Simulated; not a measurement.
Reactions of `[SiH3][O][GaH2]`.

Program: an electronic-structure code. Geometries: PBE0-D4/def2-TZVP. ΔE: electronic, gas phase. CBS: MP2 limit from def2 TZ/QZ plus the TZ coupled-cluster correction, frozen cores. This one scheme is used for every species. DFT in def2-TZVPP. def2 core potentials past Kr. For Br, Ga, Ge, Hf, Sn outer-core shells are correlated without core-valence functions, which leaves a few kJ/mol of doubt a bond. Scalar relativity is left out up to krypton. Each species was taken in one conformer, which may not be the lowest. Close contacts that the SMILES don't draw, and that count in the energies: Ga···S 2.53 Å in `S[PH][GaH2]`.

```
                                                                                               reaction  ωB97X-V (kcal/mol)  CCSD/CBS(def2) (kcal/mol)  MP2/CBS(def2) (kcal/mol)  CCSD(T)/CBS(def2) (kcal/mol)
`[SiH3][O][GaH2]` + `C[N](C)[Hf]([CH3])([Cl])[Br]` → `C[N](C)[GaH2]` + `[CH3][Hf]([Cl])([Br])[O][SiH3]`               -13.7                      -14.4                     -13.2                         -14.1
                            `[SiH3][O][GaH2]` + `C[CH](O)[SnH3]` → `O[CH]([SiH3])[SnH3]` + `C[O][GaH2]`                41.7                       43.5                      44.4                          42.6
                        `[SiH3][O][GaH2]` + `[CH3][Al]([F])[SH]` → `[F][Al]([SiH3])[SH]` + `C[O][GaH2]`                45.6                       48.5                      51.6                          47.8
                                            `[SiH3][O][GaH2]` + `CCOC=O` → `CC[O][GaH2]` + `O=CO[SiH3]`                10.4                       10.5                      10.5                          10.2
                                                  `[SiH3][O][GaH2]` + `CCO` → `CC[O][GaH2]` + `O[SiH3]`                 5.6                        5.7                       5.1                           5.2
                                  `[SiH3][O][GaH2]` + `N#C[SiH2]C#N` → `N#C[SiH2][GaH2]` + `N#CO[SiH3]`                39.0                       42.8                      45.5                          42.7
                  `[SiH3][O][GaH2]` + `C[SiH](O)[GeH2][OH]` → `C[SiH](O)[GaH2]` + `[OH][GeH2][O][SiH3]`                 7.2                        7.2                       8.0                           7.4
                                                   `[SiH3][O][GaH2]` + `PS` → `S[PH][GaH2]` + `O[SiH3]`                 7.7                        6.4                       4.5                           4.9
                                                            `[SiH3][O][GaH2]` → `[OH][GaH2]` + `[SiH2]`                82.6                       80.0                      85.4                          80.3
                                                 `[SiH3][O][GaH2]` + `CCN` → `CC[NH][GaH2]` + `O[SiH3]`                 7.4                        6.4                       5.4                           5.8
```

Largest T1 diagnostic: 0.016, for `O=CO[SiH3]`.

Wall-clock times of runs on species here (3 to 16 atoms): PBE0-D4/def2-TZVPP single point (26 runs), 0.25 to 9 s each on 2 to 4 threads, plus one NVIDIA H100 GPU for 3 of the runs; wB97X-V/def2-TZVPP single point (26 runs), 0.7 to 18 s each on 2 to 4 threads, plus one NVIDIA H100 GPU for 3 of the runs; PBE0-D4/def2-TZVP relaxation (26 runs), 1.3 s to 2.6 min each on 2 to 4 threads, plus one NVIDIA H100 GPU for 3 of the runs; CCSD(T)/def2-TZVPP single point (26 runs), 0.35 s to 12 min each on 2 to 4 threads, plus one NVIDIA H100 GPU for 3 of the runs; PBE0-D4/def2-TZVP vibrational analysis (21 runs), 0.9 s to 5.7 min each on 2 to 4 threads, plus one NVIDIA H100 GPU for 2 of the runs. They ran on various AMD EPYC, Arm Neoverse and Intel Xeon processors (where recorded). Some hosts and some GPUs were shared, and the program was a development build.
